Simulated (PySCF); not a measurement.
[Sm(CO)2]3+: from a saddle point downhill

PySCF 2.14.0, RKS PBE, Sm lcecp-1-SVP with ECP51, C def2-SVP, O def2-SVP; non-relativistic Hamiltonian with scalar-relativistic core potentials where named; density fitting; no spin-orbit coupling. Relaxed within the symmetry of its start, the geometry (D∞h) is

```xyz
5

Sm    0.0000    0.0000    0.0000
C     0.0000    0.0000    2.6992
O     0.0000    0.0000    3.8265
C     0.0000    0.0000   -2.6992
O     0.0000    0.0000   -3.8265
```

and its lowest harmonic modes are -52, -52, 222, 222, 222, 241 cm⁻¹ (negative: unstable). It was moved along the lowest mode and relaxed again, within the group C2v that the move left.

(1) Where does it end, and how much lower?

(2) How do the contacts change?

(3) Is the end a minimum?

An lcecp potential fixes the number of 4f electrons, so in runs with it no electron can move into or out of that shell.

State: singlet in the valence, with the 4f electrons in the core potential.

Results:

(1) In C2v, 0.209 eV lower, after 14 steps:
```xyz
5

Sm   -0.0484    1.2259    0.0000
C     0.0083   -0.2107    2.2256
O     0.0320   -0.8107    3.1792
C     0.0083   -0.2107   -2.2256
O     0.0320   -0.8107   -3.1792
```

(2) 
```tsv
contact	saddle (Å)	end (Å)
Sm1–C2 (CO)	2.699	2.650
Sm1–C4 (CO)	2.699	2.650
```


(3) Yes, as far as the noise of the softest modes lets one tell (those above −25 cm⁻¹ count as noise); lowest modes 31, 232, 244, 246, 246, 249 cm⁻¹.

Run times: 4 timed runs behind this (inputs of 5 atoms) took 15 to 35 s of wall time each, on 2 threads of Arm Neoverse V2. The hosts were shared, so the times are rough.
